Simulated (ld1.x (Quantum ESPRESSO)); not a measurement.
Values are calculated unless marked as measured or tabulated.
## Hardness and transferability of assorted potentials

Generated with ld1.x 7.5 (TM, RRKJ, ultrasoft, PAW), atompaw 4.2 or ONCVPSP 4.0.1. The cutoff is in Ry: for ld1.x and atompaw files where the sum of valence levels is converged to 10 mRy in a Bessel basis, for ONCV files where the hardest occupied wave has 1 mHa per electron of residual kinetic energy. The error is the largest all-electron minus pseudo excitation energy over each file’s own four to seven test configurations (ionisations up to +4, promotions, holes and added fractions of an electron), all of which were solved. The labels leave out finer settings (local radius, basis sizes, second energies), which also bear on the numbers. Spin-polarised tests are not counted. The rows are a selection from randomly drawn settings: files with unsolved tests, undetermined cutoffs or missed reference levels are left out.

A true bound ghost makes a file unfit for plane-wave use even where its test errors are small: the radial tests pick states by their node count and pass the ghost by.

```tsv
element	potential	cutoff (Ry)	largest error (meV)	bound ghosts
O	PAW, revPBE, non-relativistic, rc 0.95/1.70 (sp), local smoothed, core correction yes, reference 2s1.5 2p4.5	25	-47	none
S	ultrasoft, PBE, scalar-relativistic, rc 1.75/1.10 (sp), local smoothed, core correction yes, reference 3s2 3p4	230	+18	p
S	TM, LDA (PZ), scalar-relativistic, rc 1.45/1.75 (sp), local smoothed, core correction yes, reference 3s2 3p4	35	+127	none
Kr	PAW, PBE, scalar-relativistic, rc 1.40/1.65/1.55 (spd), local smoothed, core correction yes, reference 4s2 4p6	21	-170	none
Ba	TM semilocal, PBE, scalar-relativistic, rc 3.65/3.40/2.70 (spd), local p, core correction yes, reference 5d0 6s0.5 6p0	6	-44	p
At	TM, LDA (PZ), scalar-relativistic, rc 1.60/2.25/1.50 (spd), local s, core correction yes, reference 5d10 6s2 6p4.5	70	-314	none
```

**Question.** Fill in the row for Fe: TM, LDA (PZ), scalar-relativistic, rc 1.35/1.05/1.25 (spd), local smoothed, core correction yes, reference 3s2 3p6 3d6 4s0 4p0.

**Answer.** cutoff 140 Ry, largest error +272 meV, bound ghosts: none.

**Question.** Fill in the row for Au: TM, PBEsol, scalar-relativistic, rc 1.95/1.30/1.80 (spd), local d, core correction yes, reference 5p6 5d8 6s0 6p0.

**Answer.** cutoff 110 Ry, largest error -135 meV, bound ghosts: s.

**Question.** Fill in the row for O: TM semilocal, PBE, scalar-relativistic, rc 0.95/1.05 (sp), local s, core correction yes, reference 2s2 2p4.

**Answer.** cutoff 110 Ry, largest error +909 meV, bound ghosts: none.

Timing: 9 timed runs behind this needed 0.79 to 2.3 s of wall time each (median 1.7 s), on one thread (processor not recorded).
